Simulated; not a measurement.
Ionisation ladder of hassium, from Hs I to Hs XVII. Each ion is in the ground configuration listed by NIST, and IE = E(next ion) - E(this ion). All-electron calculation, non-relativistic Kohn-Sham, LDA (Slater exchange, Perdew-Wang correlation), spin-unpolarised, spherical densities, point nucleus; relativity is left out, which matters for an element this heavy. Program: a radial shooting solver on a logarithmic mesh with Libxc functionals.

species,configuration,E (hartree),"IE, Delta-SCF (eV)","IE, NIST (eV)",kind,error (eV)
Hs I,[Rn] 5f14 6d6 7s2,-37547.0448,13.087,7.6,semi-emp.,+5.487
Hs II,[Rn] 5f14 6d5 7s2,-37546.5638,15.124,18.2,semi-emp.,-3.076
Hs III,[Rn] 5f14 6d5 7s1,-37546.0080,31.401,29.3,semi-emp.,+2.101
Hs IV,[Rn] 5f14 6d4 7s1,-37544.8541,30.846,37.7,semi-emp.,-6.854
Hs V,[Rn] 5f14 6d4,-37543.7205,52.602,51.2,semi-emp.,+1.402
Hs VI,[Rn] 5f14 6d3,-37541.7874,65.601,64.0,semi-emp.,+1.601
Hs VII,[Rn] 5f14 6d2,-37539.3766,79.168,78.1,semi-emp.,+1.068
Hs VIII,[Rn] 5f14 6d1,-37536.4672,93.240,91.7,semi-emp.,+1.540
Hs IX,[Rn] 5f14,-37533.0407,177.12,160,theory,+17.2
Hs X,[Rn] 5f13,-37526.5316,202.64,174,theory,+28.7
Hs XI,[Rn] 5f12,-37519.0848,228.94,206,theory,+22.8
Hs XII,[Rn] 5f11,-37510.6714,255.99,227,theory,+29.0
Hs XIII,[Rn] 5f10,-37501.2638,283.77,258,theory,+25.8
Hs XIV,[Rn] 5f9,-37490.8356,312.23,285,theory,+27.2
Hs XV,[Rn] 5f8,-37479.3614,341.36,314,theory,+27.4
Hs XVI,[Rn] 5f7,-37466.8167,371.13,351,theory,+20.1
Hs XVII,[Rn] 5f6,-37453.1778,401.54,371,theory,+30.5

Reference values: NIST Atomic Spectra Database (exp. = measured, semi-emp. = semi-empirical, theory = theoretical value adopted there). The ionisation energy per charge of the ion left behind rises most, in proportion, at Hs IX ([Rn] 5f14), from 11.655 to 19.680 eV. Against the entries that are not theoretical the mean signed error is +6.6 % and the largest +72.2 %. Relativity is left out here, which matters for elements this heavy. Spin polarisation and multiplet splitting are left out, so open shells lie too high by an amount that depends on their filling. Where the value falls from one ion to the next, the NIST configurations are not the lowest of this model.

Beside tabulated values, note that spin-unpolarised runs miss the spin-polarisation part of the exchange energy of open shells.

Time and hardware: 18 timed runs behind this needed 0.12 to 0.14 s of wall time each (median 0.13 s), on one thread (processor not recorded).
